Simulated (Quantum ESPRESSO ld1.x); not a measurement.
Values are calculated unless marked as measured or tabulated.
Ionisation ladder of radium, from Ra XXX to Ra XXXVIII. Each ion is in the ground configuration listed by NIST, and IE = E(next ion) - E(this ion). Code: ld1.x of Quantum ESPRESSO 7.5. Model: Dirac Kohn-Sham, revPBE, spin-unpolarised, spherical densities, point nucleus; open shells are shared between the two j in proportion to 2j + 1.

| species | configuration | E (hartree) | IE, Delta-SCF (eV) | IE, NIST (eV) | kind | error (eV) |
|---|---|---|---|---|---|---|
| Ra XXX | [Kr] 4d10 4f13 | -24666.60 | 1084.5 | 1040 | theory | +44.5 |
| Ra XXXI | [Kr] 4d10 4f12 | -24626.75 | 1143.6 | 1110 | theory | +33.6 |
| Ra XXXII | [Kr] 4d10 4f11 | -24584.72 | 1203.8 | 1180 | theory | +23.8 |
| Ra XXXIII | [Kr] 4d10 4f10 | -24540.48 | 1265.1 | 1250 | theory | +15.1 |
| Ra XXXIV | [Kr] 4d10 4f9 | -24493.99 | 1327.5 | 1320 | theory | +7.5 |
| Ra XXXV | [Kr] 4d10 4f8 | -24445.21 | 1391.0 | 1390 | theory | +1.0 |
| Ra XXXVI | [Kr] 4d10 4f7 | -24394.09 | 1455.6 | 1460 | theory | -4.4 |
| Ra XXXVII | [Kr] 4d10 4f6 | -24340.60 | 1521.2 | 1530 | theory | -8.8 |
| Ra XXXVIII | [Kr] 4d10 4f5 | -24284.69 | 1587.9 | 1610 | theory | -22.1 |

Reference values: NIST Atomic Spectra Database (exp. = measured, semi-emp. = semi-empirical, theory = theoretical value adopted there). The ionisation energy per charge of the ion left behind rises most, in proportion, at Ra XXXI ([Kr] 4d10 4f12), from 36.150 to 36.890 eV. Spin polarisation and multiplet splitting are left out, so open shells lie too high by an amount that depends on their filling. Sharing an open shell by 2j + 1 raises it above the true ground level by a part of the spin-orbit splitting, which enters the differences from NIST.

Beside tabulated values, note that spin-unpolarised runs miss the spin-polarisation part of the exchange energy of open shells.

Cost: 10 timed runs behind this needed 0.78 to 0.93 s of wall time each (median 0.86 s), on one thread (processor not recorded).
